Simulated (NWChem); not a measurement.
bifluoride (HF$_{2}$ anion); SMILES of its parts F.[F-]

```xyz
3

F      0.0000     0.0000    -1.1503
H      0.0000     0.0000     0.0000
F      0.0000     0.0000     1.1503
```
Atoms are numbered in this order, from 1.

All runs: NWChem. The geometry was optimised at B3LYP/def2-SVPD. Level: B3LYP/aug-cc-pVDZ with SMD (1 M gas to 1 M solution), gas-phase geometry. Reactions with the solvent are ignored.

| solvent | dielectric constant | solvation free energy (kcal/mol) | cavity-dispersion-structure term (kcal/mol) |
|---|---|---|---|
| water | 78.4 | -69.4 | 2.7 |
| dimethyl sulfoxide | 46.8 | -69.9 | 1.5 |
| n-hexane | 1.88 | -33.6 | 0.6 |
| cyclohexane | 2.02 | … | 0.9 |

Q: Fill in the missing entries.

A: 
- cyclohexane, solvation free energy (kcal/mol): -35.9
